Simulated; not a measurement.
A structure relaxed at r2SCAN-D4/def2-SVP, charge 0, singlet:

```xyz
10

C    -0.1673    0.1046   -0.0412
C     2.0183   -1.1402    0.5099
Cl   -3.2290   -0.4595   -1.8067
Cl   -1.2940    3.0692   -1.7220
Cl   -2.9587    1.6060    1.6375
In   -2.1725    1.2272   -0.5488
N     0.8201   -0.4573    0.2074
H     2.6618   -0.4935    1.1232
H     2.5376   -1.3969   -0.4245
H     1.7837   -2.0595    1.0652
```

(1) Give its formula, name or SMILES and point group.

(2) Summarise the bond lengths by kind (pairs closer than 1.2 times the sum of covalent radii, bridged metal pairs left out).

Answers

(1) In(CNMe)Cl3 (C₂H₃Cl₃InN). Point group C3v (tolerance 0.1 Å).

(2) 3 × Cl–In 2.35 Å; 2 × C–N 1.16 to 1.41 Å; 1 × C–In 2.35 Å; 3 × C–H 1.10 Å.

In the def2 sets In takes a core potential; there is no spin–orbit coupling. Another isomer (singlet) lies 0.91 eV lower at PBE0-D4/def2-TZVP; other spin states weren't run for this one.

Time and hardware: the r2SCAN-D4/def2-SVP relaxation behind this (10 atoms in its input) needed 11 s of wall time on 4 threads of Arm Neoverse V2. The host was shared with other jobs. The program was a development build.
